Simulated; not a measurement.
ammonium with 1 NH3 (H7N2), SMILES N.[NH4+] (of its parts, which are bonded in the computed structure), charge +1, multiplicity 1.

Geometry optimised at PBE0-D3(BJ)/def2-TZVP. A frequency run showed that this geometry is not a minimum.

Two levels are set side by side: PBE/def2-TZVPD and PBE0/def2-TZVPD. Energy differences of separate SCF runs at the same geometry; the states with an electron removed or added have multiplicity 2 and 2. Differences are taken from unrounded values.

```
quantity                             PBE
---------------------------------  -----
vertical ionisation energy (eV)    17.02
vertical electron affinity (eV)     3.59
vertical singlet–triplet gap (eV)   7.87
```

These are the PBE values. What does PBE0 give? (Estimate from the structure and the level; the computed values follow.)


```
quantity                            PBE0  PBE minus PBE0
---------------------------------  -----  --------------
vertical ionisation energy (eV)    17.11           -0.09
vertical electron affinity (eV)     3.41            0.18
vertical singlet–triplet gap (eV)   8.19           -0.31
```
